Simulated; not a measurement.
`[SiH3]/C=[CH]\[GaH2]` + `BO` → `O[BH][GaH2]` + `C=C[SiH3]`  (formal exchange of groups at a Ga–C bond)

Computed with an electronic-structure code on PBE0-D4/def2-TZVP structures; ΔE is electronic, products minus reactants. CCSD(T)/CBS is the MP2 limit (def2-TZVPP, def2-QZVPP) plus CCSD(T) − MP2 in def2-TZVPP, frozen cores. This one scheme is used for every species. Functionals use def2-TZVPP. For Ga outer-core shells are correlated without core-valence functions, which leaves a few kJ/mol of doubt a bond. Scalar relativity is left out up to krypton. Each species was taken in one conformer, which may not be the lowest.

`[SiH3]/C=[CH]\[GaH2]`:

```xyz
11

Si    0.703    0.422   -1.268
C    -1.050    0.084   -0.797
C    -1.252   -0.278    0.478
Ga    0.305   -0.414    1.699
H     1.461    0.177    0.029
H     1.004    1.820   -1.672
H     1.288   -0.500   -2.276
H    -1.877    0.170   -1.503
H    -2.273   -0.488    0.803
H     0.684    0.811    2.606
H     1.006   -1.804    1.903
```

`BO`:

Cartesian coordinates in Å:
```
B -0.066 -0.133 -0.394
O 0.038 -0.244 0.945
H -0.337 -1.130 -0.998
H 0.108 0.924 -0.936
H 0.257 0.583 1.382
```

`O[BH][GaH2]`:

Z-matrix (Å, degrees):
```
B
Ga 1 2.100
O 1 1.354 2 119.2
H 1 1.210 2 122.6 3 180.0
H 2 1.579 1 122.5 3 91.2
H 2 1.579 1 122.5 3 -91.3
H 3 0.962 1 113.8 2 180.0
```

`C=C[SiH3]`:

```xyz
9

C     0.308    0.881   -1.230
C     0.681    0.054   -0.257
Si   -0.506   -0.652    0.987
H    -0.726    1.192   -1.350
H     1.015    1.285   -1.950
H     1.733   -0.219   -0.192
H    -0.516   -2.139    0.925
H    -1.872   -0.138    0.698
H    -0.117   -0.264    2.370
```

```csv
level,ΔE (kcal/mol)
revPBE-D4,3.7
CAM-B3LYP-D4,3.8
B2PLYP,3.9
PBE-QIDH,5.3
PBE0,3.0
MP2/def2-SVP,5.9
HF/def2-QZVPP,1.7
SCS-MP2/def2-QZVPP,6.0
```

(1) What does CCSD(T)/CBS give? (An estimate is asked.)

(2) What do rigid-rotor, harmonic-oscillator terms from PBE0-D4/def2-TZVP frequencies (298.15 K, 1 bar) make of the CCSD(T)/CBS value? (Best estimate.)

Largest T1 diagnostic among the species: 0.014.

## Answers

(1) The program gave: +5.4 kcal/mol. The listed levels differ from it by -1.7, -1.6, -1.5, -0.1, -2.4, 0.5, -3.7, 0.6 kcal/mol.

(2) The program gave: ΔZPE = +0.8 kcal/mol, ΔH = +6.4 kcal/mol, ΔS = 21 J/(mol·K), ΔG = +4.9 kcal/mol.

At CCSD(T), def2-SVP lies −1.1 kcal/mol from the extrapolated value and def2-TZVPP +0.1 kcal/mol. The D4 term adds +2.2 kcal/mol with B3LYP and +1.2 kcal/mol with PBE0; it sums over pairs of atoms, weighted by their polarisabilities, and B3LYP, whose exchange is more repulsive, gets the larger term. From BLYP to BHLYP (50 % exact exchange), in def2-TZVPP and without D4, ΔE moves by +1.6 kcal/mol.

B3LYP here is the variant with VWN-RPA as its local correlation; programs differ in this.

CCSD(T)/CBS has its own doubt, a few kJ/mol and more with outer-core shells, so smaller differences from it don't rank the levels.

Wall-clock times of runs on species here (5 to 11 atoms): revPBE-D4/def2-TZVPP single point (4 runs), 0.55 to 4.1 s each on 2 to 4 threads; PBE0-D4/def2-TZVPP single point (4 runs), 0.65 to 7.5 s each on 2 to 4 threads; CCSD(T)/def2-SVP single point (4 runs), 0.3 to 12 s each on 2 to 4 threads; PBE0-D4/def2-TZVP relaxation (4 runs), 3.9 s to 3 min each on 2 to 4 threads; CCSD(T)/def2-QZVPP single point, 37 s on 2 threads; PBE0-D4/def2-TZVP vibrational analysis (4 runs), 13 s to 2.5 min each on 2 to 4 threads. They ran on Arm Neoverse V2 or Intel Xeon at 2.5 GHz (where recorded). Some hosts were shared with other jobs. The program was a development build.
